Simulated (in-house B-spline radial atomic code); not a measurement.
Ionisation energies along the 28-electron series, configuration [Ar] 3d10, as differences of self-consistent energies. Dirac energy differences include first-order Breit, QED and recoil terms. NIST's values go from ground level to ground level; the uncertainty of those that are theory runs from under 0.1 % in few-electron ions to several per cent in heavy many-electron ones. Computed with a radial B-spline atomic code at the basis-set limit: Dirac-Hartree-Fock, average of the configuration, finite nuclei.

For ions that NIST doesn't list, the configuration is carried over from the isoelectronic series.

```tsv
ion	configuration after	ionisation energy (eV)	IE/(q+1)² (eV)	Breit and QED recoil part (eV)	tabulated value (eV)	computed minus tabulated (eV)
Rf76+	[Ar] 3d9	10304.8	1.738	-13.751	10170	135
Db77+	[Ar] 3d9	10562.4	1.7361	-14.271	10420	142
Sg78+	[Ar] 3d9	10823.3	1.7342	-14.804	10680	143
Bh79+	[Ar] 3d9	?	?	?	?	?
Hs80+	[Ar] 3d9	11355.0	1.7307	-15.91	11200	155
Mt81+	[Ar] 3d9	11625.8	1.729	-16.484	11460	166
Ds82+	[Ar] 3d9	11900.0	1.7274	-17.072	11730	170
Rg83+	[Ar] 3d9	?	?	?	-	-
Cn84+	[Ar] 3d9	12458.2	1.7243	-18.288	-	-
Fl86+	[Ar] 3d9	13029.9	1.7215	-19.558	-	-
Mc87+	[Ar] 3d9	13320.7	1.7201	-20.213	-	-
Lv88+	[Ar] 3d9	13614.9	1.7188	-20.881	-	-
Ts89+	[Ar] 3d9	?	?	?	-	-
Og90+	[Ar] 3d9	14213.4	1.7164	-22.258	-	-
```

Problem. Fill in the row of Bh79+.

Solution. ionisation energy (eV): 11087.5; IE/(q+1)² (eV): 1.7324; Breit and QED recoil part (eV): -15.35; tabulated value (eV): 10930; computed minus tabulated (eV): 157.

Problem. Fill in the row of Rg83+.

Solution. ionisation energy (eV): 12177.4; IE/(q+1)² (eV): 1.7258; Breit and QED recoil part (eV): -17.673.

Problem. Fill in the row of Ts89+.

Solution. ionisation energy (eV): 13912.5; IE/(q+1)² (eV): 1.7176; Breit and QED recoil part (eV): -21.563.

Where a p, d or f electron is removed, the computed value is a mean over both j, so it misses the tabulated one by a part of the spin-orbit splitting; averaging over terms and missing correlation add to the gap, relatively most at low charge.

Cost: 28 timed runs behind this took 0.23 to 0.84 s of wall time each (median 0.51 s), on one thread (processor not recorded).
